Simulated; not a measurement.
Spin states of [silanone]+, started from a rough parent molecule geometry. Each multiplicity (2, 4) was relaxed separately from this start (or a copy with other small noise):

```xyz
4

Si     0.0004     0.0329     0.0229
O     -0.2592     1.5280    -0.0242
H     -1.0592    -0.9859    -0.0170
H      1.3181    -0.5751     0.0183
```

Charge 1. Energies are electronic, without zero-point terms. Only these multiplicities were tried. The multiplicity alone is fixed; the spatial state is the one that the search reached.

**Question.** Give the order of the spin states from r2SCAN/def2-TZVP (unrestricted).

**Answer.** Doublet < quartet. The doublet lies lowest; the quartet follows 77.3 kcal/mol above it.

```json
[
 {"state": "doublet", "ΔE (kcal/mol)": "0.0", "<S²>": "0.76", "point group": "C2v", "bonding": "same bonds", "Hessian": "minimum"},
 {"state": "quartet", "ΔE (kcal/mol)": "77.3", "<S²>": "3.77", "point group": "Cs", "bonding": "same bonds", "Hessian": "minimum"}
]
```

- doublet: Distances (Å): Si1–O2 1.603, Si1–H3 1.476, Si1–H4 1.476; angles (°): O2–Si1–H3 115.1, O2–Si1–H4 115.1, H3–Si1–H4 129.8.
- quartet: Bonds (Å): Si1–O2 1.704, Si1–H3 1.575, Si1–H4 1.574; angles (°): O2–Si1–H3 97.0, O2–Si1–H4 97.1, H3–Si1–H4 88.1.
